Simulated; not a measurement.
The numbers below are computed, except where a source is named.
Pa III, configuration [Rn] 5f(up 1.25, down 0.75) 6d(up 0.5, down 0.5) (fractional occupations, a model configuration). Code: a radial shooting solver on a logarithmic mesh with Libxc functionals. Model: non-relativistic Kohn-Sham, LDA (Slater exchange, Perdew-Wang correlation), spin-polarised, spherical densities, point nucleus; relativity is left out, which matters for an element this heavy.

Radial electron density D(r) = 4 pi r^2 rho(r):

r (bohr),D(r) (e/bohr),spin D(r)
0.00064,2.487,-1.62e-07
0.000745,3.307,-2.15e-07
0.0008743,4.449,-2.90e-07
0.001018,5.874,-3.82e-07
0.001185,7.722,-5.03e-07
0.001379,10.10,-6.57e-07
0.001606,13.14,-8.54e-07
0.001885,17.20,-0.00000112
0.002194,22.04,-0.00000143
0.002554,27.98,-0.00000181
0.002973,35.14,-0.00000227
0.003461,43.59,-0.00000280
0.004062,53.85,-0.00000344
0.004729,64.71,-0.00000411
0.005505,76.27,-0.00000481
0.006409,87.94,-0.00000551
0.007521,99.42,-0.00000619
0.008755,108.5,-0.00000679
0.01019,114.9,-0.00000738
0.01187,117.9,-0.00000819
0.01381,117.4,-0.00000969
0.01621,114.1,-0.0000131
0.01887,110.6,-0.0000199
0.02197,109.5,-0.0000331
0.02558,113.7,-0.0000564
0.02978,124.3,-0.0000944
0.03494,140.9,-0.000153
0.04068,157.1,-0.000219
0.04736,167.5,-0.000258
0.05513,167.7,-0.000161
0.06418,158.8,0.000334
0.07531,147.3,0.00187
0.08768,144.0,0.00529
0.1021,151.2,0.0120
0.1188,161.6,0.0236
0.1383,161.3,0.0410
0.1623,142.8,0.0643
0.189,118.3,0.0866
0.22,105.6,0.101
0.2561,110.8,0.0985
0.2982,120.0,0.0749
0.3499,112.7,0.0351
0.4073,86.62,0.00357
0.4742,57.62,0.00477
0.5521,40.96,0.0571
0.6427,37.04,0.158
0.7542,35.58,0.287
0.878,29.63,0.387
1.022,20.90,0.431
1.19,13.96,0.413
1.396,10.30,0.341
1.626,8.631,0.248
1.893,6.931,0.156
2.203,4.815,0.0837
2.565,2.806,0.0375
3.01,1.318,0.0129
3.504,0.5496,0.00345
4.079,0.2021,0.000436
4.749,0.06650,-0.000188
5.529,0.01909,-0.000159
6.488,0.004130,-0.0000585
7.553,0.0007243,-0.0000142

D(r) has 4 maxima, at r = 0.0124, 0.0513, 0.129, 0.308 bohr, and minima at 0.0213, 0.0849, 0.225 bohr, inside which lie 1.92, 11.41, 30.85 electrons.

Run time: the run behind this took 0.29 s on one thread (processor not recorded).
